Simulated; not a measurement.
Polarisabilities and homonuclear dispersion coefficients (atomic units). Code: a radial shooting solver on a logarithmic mesh with Libxc functionals. Model: non-relativistic Kohn-Sham, PBE, spin-polarised, spherical densities, point nucleus; open shells are filled with parallel spins first (spin-orbit coupling, left out, can overturn this in heavy ions). Response by self-consistent Sternheimer equations with the Hartree and adiabatic LDA kernel. "Uncoupled" leaves out the induced potential. Quadrupole and octupole values are given only where no p, d or f shell is open. The Sternheimer factor gamma scales a distant field gradient at the nucleus by 1 - gamma.

\begin{tabular}{lrrrrrrrrr}
species & configuration & alpha1 (bohr^3) & alpha1, uncoupled & alpha2 (bohr^5) & alpha3 (bohr^7) & C6 & C8 & Sternheimer gamma & recommended alpha1 \\ \hline
Rb & [Kr] 5s1 & 339.1 & 394.9 & 9484 & 339600 & 5075 & 803700 & -16.8 & 319.8 +/- 0.3 \\
Rb+ & [Kr] & 9.524 & 14.99 & 39.74 & 349.0 & 58.00 & 1320 & -52.5 & - \\
Rb2+ & [Ar] 3d10 4s2 4p5 & 6.756 & 10.76 & - & - & 33.76 & - & - & - \\
Rb3+ & [Ar] 3d10 4s2 4p4 & 5.073 & 8.160 & - & - & 20.78 & - & - & - \\
Rb4+ & [Ar] 3d10 4s2 4p3 & 3.957 & 6.409 & - & - & 13.18 & - & - & - \\
Rb5+ & [Ar] 3d10 4s2 4p2 & 3.215 & 5.267 & - & - & 8.684 & - & - & - \\
Rb6+ & [Ar] 3d10 4s2 4p1 & 2.669 & 4.406 & - & - & 5.759 & - & - & - \\
\end{tabular}

Recommended values: Schwerdtfeger and Nagle, table of static dipole polarisabilities (2023 update), measured or computed.

Beside tabulated values, note that relativity, absent from the non-relativistic runs, is large for the heavy elements.

Time and hardware: 7 timed runs behind this took 1.6 to 2.2 s of wall time each (median 1.7 s), on one thread (processor not recorded).
